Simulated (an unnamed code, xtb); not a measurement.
One start, two levels: [Cl4HSi2]+ (intended: bonds 4 Cl–Si, 1 H–Si, 1 Si–Si), bond Si2-Si3 stretched by 0.9 A.

```xyz
7

Cl     0.9210     1.8441    -2.6723
Si    -0.4020     1.0959    -1.4591
Si     0.2453    -0.8528     1.1537
Cl     1.3895     0.2191     2.3950
Cl     1.1716    -2.4750     0.4384
Cl    -1.5424    -1.2905     1.9311
H     -1.7831     1.4593    -1.7869
```
Charge +1, spin multiplicity 1.

With GFN2-xTB as run in xtb the first stationary point (not proven a minimum (small imaginary modes left: 11i cm⁻¹)) lies 19.2 kcal/mol below the start; the intended bonds are there; point group Cs.

### Question
What does B3LYP (VWN5)/def2-TZVP, restricted (unnamed code) give from the same start?

### Answer
The same connectivity: the first stationary point (very flat minimum (lowest mode 5 cm⁻¹; its symmetry is not resolved)) lies 28.1 kcal/mol below the start; the intended bonds are there; point group Cs.
Distances (Å): Cl1–Si2 1.981, Si2–Si3 2.390, Si2–H7 1.478, Si3–Cl4 2.019, Si3–Cl5 2.007, Si3–Cl6 2.019; angles (°): Cl1–Si2–Si3 123.3, Cl1–Si2–H7 112.3, Si3–Si2–H7 124.4, Si2–Si3–Cl4 102.2, Si2–Si3–Cl5 108.6, Si2–Si3–Cl6 102.3, Cl4–Si3–Cl5 114.2, Cl4–Si3–Cl6 113.6, Cl5–Si3–Cl6 114.2.  Bonds are judged by distance (1.2 times the sum of covalent radii, 1.32 for bridging hydrogen, 1.5 where pieces are held stiffly; atoms across a flat four-ring of two O, N, S or halogen bridges, and doubly bridged s-block atoms, are not joined).
